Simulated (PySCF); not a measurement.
cis-Pd(CN)2(CNMe)2, C6H6N4Pd (singlet state).
Structure used (PBE0-D3(BJ)/def2-SVP), in Å, numbered top down from 1:
```
atom  x, y, z in Å
Pd1    0.852    0.873   -0.062
C2     2.821    0.898   -0.154
N3     3.980    0.814   -0.209
C4     0.845    2.844   -0.108
N5     0.748    4.003   -0.131
C6    -1.123    1.033    0.022
N7    -2.260    1.265    0.069
C8    -3.609    1.658    0.126
H9    -3.665    2.756    0.151
H10   -4.080    1.250    1.032
H11   -4.144    1.287   -0.759
C12    1.048   -1.100   -0.021
N13    1.304   -2.232    0.000
C14    1.728   -3.574    0.022
H15    2.825   -3.607   -0.046
H16    1.295   -4.117   -0.830
H17    1.407   -4.052    0.958
```

Level of theory: PBE0-D3(BJ)/def2-SVP geometry optimisation, gas phase, def2 core potentials past Kr (PySCF 2.14.0).

**Question.** Which atoms are bound to Pd1, and at what distances?

**Answer.** 4 atoms: C2 1.972 Å, C4 1.972 Å, C12 1.983 Å, C6 1.983 Å. The nearest atom not counted as bound is N3, at 3.13 Å (others tie with it).

**Question.** List the angles at Pd1.

**Answer.** 
```tsv
angle	degrees	distance of the outer atoms (Å)
C2–Pd1–C6	174.6	3.95
C4–Pd1–C12	174.5	3.95
C6–Pd1–C12	100.3	3.04
C2–Pd1–C4	89.4	2.77
C4–Pd1–C6	85.2	2.68
C2–Pd1–C12	85.1	2.67
```

**Question.** Describe the arrangement about Pd1 in numbers.

**Answer.** Angles from 85.1° to 174.6°; τ4 = (360° − α − β)/141° = 0.08 with α and β the two widest (0 for a square, 1 for a tetrahedron).

**Question.** What are the other bond lengths?

**Answer.** C2–N3, C4–N5 1.163 Å; C6–N7, C12–N13 1.161 Å; N7–C8, N13–C14 1.407 Å. (A selection.)

**Question.** Give some angles away from the centre.

**Answer.** Pd1–C2–N3 175.1°, Pd1–C6–N7 173.2°, C6–N7–C8 175.2°.

**Question.** What are the rotational constants (commonest isotopes, rigid rotor)?

**Answer.** A = 995.8, B = 587.8, C = 371.4 MHz: an asymmetric top.

Charge 0, singlet. No frequency check.

Time: 3.9 min; peak memory 0.95 GiB. Hardware: an AMD EPYC 7R43 with one thread, shared host with 256 logical CPUs at a one-minute load of 80. This is the geometry optimisation.
